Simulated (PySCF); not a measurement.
Magnetic shielding above rings: a mixed set.

Probes without a nucleus sit at each ring's centroid and 1 Å off its mean plane on both sides; NICS is minus the shielding there, NICSzz its component along the normal. Level: GIAO PBE0/pcSseg-1 (PySCF, non-relativistic, gas phase) on the GFN2-xTB geometries, one conformer each. Atom numbers follow the mapped SMILES.

Problem. Order these rings by mean NICS(1)zz, lowest (most negative) first (ppm).
A. ring C4–C5–C6–C7–C8–C9 in `[O:1]=[C:2]([Cl:3])[c:4]1[cH:5][cH:6][cH:7][cH:8][c:9]1[F:10]`
B. ring C3–C4–C5–C7–C9 in `[CH:1]#[C:2][C:3]1=[CH:4][C:5](=[CH2:6])[C:7]([F:8])=[C:9]1[C:10]#[C:11][CH3:12]`
C. ring N2–C3–C4–C9–N10 in `[CH3:1][n:2]1[cH:3][c:4]([Si:5]([CH3:6])([CH3:7])[CH3:8])[cH:9][n:10]1`
D. ring C6–C7–C8 in `[CH3:1][Si@H:2]1[CH2:3][Si@H:4]([NH:5][CH:6]2[CH2:7][CH2:8]2)[CH2:9]1`
E. ring C4–C5–C6–C7–O8 in `[SiH3:1][O:2][SiH2:3][c:4]1[cH:5][cH:6][cH:7][o:8]1`
F. ring C3–C4–C5–C6–C7–C8–C9 in `[O:1]=[CH:2][C@H:3]1[CH:4]=[CH:5][CH2:6][CH2:7][CH2:8][CH2:9]1`

Solution. C (-30.3), E (-28.2), A (-26.1), D (-20.3), B (-0.6), F (4.0).

```csv
SMILES,ring,NICS(0),NICS(1),NICS(1)zz,HOMA,rms pucker (Å),ring atoms with four or more neighbours
Cn1cc([Si](C)(C)C)cn1,5-membered ring with 2 N; formal bonds all aromatic,-12.7,-12.0,-30.3,0.95,0.00,0
[SiH3]O[SiH2]c1ccco1,5-membered ring with O; formal bonds all aromatic,-12.0,-10.9,-28.2,0.48,0.00,0
O=C(Cl)c1ccccc1F,6-membered carbocycle; formal bonds all aromatic,-9.8,-11.1,-26.1,0.98,0.00,0
C[Si@H]1C[Si@H](NC2CC2)C1,3-membered carbocycle; formal bonds all single,-40.5,-8.1,-20.3,–,0.00,3
C#CC1=CC(=C)C(F)=C1C#CC,"5-membered carbocycle; formal bonds 2 double, 3 single",-2.6,-3.4,-0.6,-0.07,0.00,0
O=C[C@H]1C=CCCCC1,"7-membered carbocycle; formal bonds 1 double, 6 single",-0.7,-1.9,4.0,–,0.29,5
```

NICS(0) gives another order. The isotropic NICS(1) gives another order. Over the 4 rings with a HOMA value its correlation coefficient with NICS(1)zz is -0.88. HOMA uses Krygowski's 1993 parameters; it is left out where a ring has a four-coordinate atom, a triple bond, no multiple bond or a kind of bond without parameters. NICS(1) and NICS(1)zz are means over the two faces.

Timing: 6 timed runs behind this (PBE0/pcSseg-1 NMR shielding; inputs of 14 to 24 atoms) took 29 s to 2.3 min of wall time each (median 74 s), on one thread of various Arm Neoverse and Intel Xeon processors (where recorded). Some hosts were shared with other jobs, which can slow a run.
